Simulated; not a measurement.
`CB[SiH2]Cl` + `[CH3][Al]([F])[F]` → `FB[SiH2]Cl` + `[CH3][Al]([CH3])[F]` at 500 K and 1 bar (redistribution).

Gas-phase electronic energies from the program, PBE0-D4/def2-TZVP geometries. CCSD(T)/CBS adds triple-zeta CCSD(T) − MP2 to the extrapolated MP2 energy (def2 sets, frozen cores). Each species was taken in one conformer, which may not be the lowest.

```
              species  CCSD(T)/CBS energy (Eh)  H − E (kJ/mol)  S (J/(mol·K))
         `CB[SiH2]Cl`               -815.34006           220.2          410.4
  `[CH3][Al]([F])[F]`               -481.63134           143.5          376.7
         `FB[SiH2]Cl`               -875.32301           125.4          376.0
`[CH3][Al]([CH3])[F]`               -421.62460           237.8          423.2
```

H − E and S are ideal-gas, rigid-rotor, harmonic terms from PBE0-D4/def2-TZVP, for one conformer and one mirror image of each species. 1 Eh = 2625.50 kJ/mol, R = 8.31446 J/(mol·K).

Question: By hand: ΔE, ΔH, ΔS and ΔG.

Answer: ΔE = (-875.32301) + (-421.62460) − (-815.34006) − (-481.63134) = 0.02379 Eh = 62.5 kJ/mol. Δ(H − E) = 125.4 + 237.8 − 220.2 − 143.5 = -0.5, so ΔH = 62.0 kJ/mol. ΔS = 376.0 + 423.2 − 410.4 − 376.7 = 12.1 J/(mol·K). ΔG = 62.0 − 500 × (12.1)/1000 = 56.0 kJ/mol.

Question: By hand: the equilibrium constant, and the temperature at which ΔG would vanish if ΔH and ΔS stayed fixed.

Answer: log₁₀ K = −ΔG/(RT ln 10) = -5.9. ΔG = 0 at ΔH/ΔS = 5124 K, far beyond where these terms or the molecules hold.

The number of gas molecules stays the same, so ΔS is small and ΔH decides. A doubt of 5 kJ/mol in ΔE shifts log₁₀ K by 0.5 here. Other conformers and mirror images would add mixing entropy, several J/(mol·K) or more a flexible species. Modes under 60 cm⁻¹, often nearly free rotors, make the harmonic entropy too high. These are equilibria of isolated gas molecules and say nothing of rates. Largest T1 diagnostic: 0.012 (customary marks: 0.02 for closed shells, 0.045 for open ones).

Wall times of runs on species here (7 to 10 atoms): PBE0-D4/def2-TZVP relaxation (4 runs), 16 s to 1.9 min each; PBE0-D4/def2-TZVP vibrational analysis (4 runs), 55 s to 3 min each. They ran on 2 threads of Arm Neoverse V1 or Arm Neoverse V2 (where recorded). Some hosts were shared, so the times are rough. The program was a development build.
